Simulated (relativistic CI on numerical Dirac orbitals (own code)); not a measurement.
**One change at a time: Rf XLI**

Base calculation: Dirac-Coulomb-Breit CI, orbitals from a KLI potential per configuration, model QED, unscaled Slater integrals.

CI space (outside the closed core [Kr] 4d10): 4f14 5s2 5p2, 4f14 5s 5p3, 4f14 5s2 5p 5d, 4f14 5p4, 4f14 5s2 5d2, 4f14 5s2 5p 5f, 4f14 5s 5p2 5d, 4f14 5s2 5p 5g, 4f14 5s 5p2 5f, 4f14 5s2 5f2, 4f14 5p2 5d2, 4f12 5s2 5p4, 4f14 5p3 5d, 4f14 5s2 5d 5f, 4f14 5s 5p2 5g, 4f13 5s2 5p3. Levels of other configurations are missing.

Variants: (1) valence Slater integrals scaled by 0.9; (2) configuration mixing switched off; (3) one mean potential for all configurations. Shifts of the energy above 4f14 5s2 5p2 3P_0, in eV, for the lowest level and the first level of each name with at least 55 % of one term (blank where a level changes its place among those of its configuration and J or its character, or is not in the variant):

| Level | Base | Δ(1) | Δ(2) | Δ(3) |
| --- | --- | --- | --- | --- |
| 4f14 5s2 5p2 3P_0 | 0.000 | 0.000 | 0.000 | 0.000 |
| 4f14 5s2 5p2 3P_1 | 158.210 | +0.470 | +0.236 | -0.025 |
| 4f14 5s2 5p2 1D_2 | 161.505 | +0.163 | +0.472 | -0.026 |
| 4f14 5s2 5p 5d 3F°_2 | 301.948 | +0.817 | -0.138 | -0.139 |
| 4f14 5s2 5p2 3P_2 | 322.390 | +0.472 | +1.178 | -0.051 |
| 4f14 5s2 5p2 1S_0 | 329.749 | -0.239 | +1.514 | -0.052 |
| 4f14 5s 5p3 3D°_3 | 413.992 | +0.743 | +0.702 | -0.090 |
| 4f14 5s 5p3 3P°_0 | 418.803 | +0.274 | +0.614 | -0.092 |
| 4f14 5s 5p3 1D°_2 | 425.742 | -0.252 | +2.175 | -0.093 |
| 4f14 5s2 5p 5d 3P°_0 | 474.153 | -0.176 | -1.472 | -0.135 |
| 4f14 5s2 5p 5d 3P°_1 | 474.352 | -0.117 | -0.339 | -0.135 |
| 4f14 5s2 5p 5d 3F°_4 | 492.975 | +0.964 | +0.131 | -0.137 |
| 4f14 5s2 5p 5d 3D°_3 | 508.270 | -0.673 | -0.571 | -0.135 |
| 4f14 5s2 5p 5d 1P°_1 | 510.185 | -0.781 | -0.002 | -0.134 |
| 4f14 5s2 5p 5f 3G_3 | 511.251 | +0.653 | +1.297 | -0.259 |
| 4f14 5p4 3P_2 | 518.598 | +0.928 | +4.169 | -0.157 |
| 4f14 5p4 1S_0 | 525.001 | +0.403 | +5.297 | -0.157 |
| 4f14 5s 5p2 5d 5D_0 | 546.280 | +1.825 | -1.336 | -0.193 |
| 4f13 5s2 5p3 3D_1 | 549.315 | +0.323 | -1.251 | +0.851 |
| 4f14 5s 5p2 5d 3P_0 | 579.356 | -1.184 | +0.278 | -0.207 |
| 4f14 5s 5p2 5d 3G_5 | 582.202 | +1.190 | -0.288 | -0.186 |

At this charge energies of transitions that change n are usually good to better than 1 %, and those within a shell (Δn = 0) to a few per cent.

Ionisation energy from the two ground configurations alone: base 1659.84 eV.

LS names give the leading component of a level, which can be under half, so a name can repeat, a term be missing and a line seem to break the LS rules.

Time and hardware: 4 timed runs behind this took 0.76 to 1.5 s of wall time each, on one thread (processor not recorded).
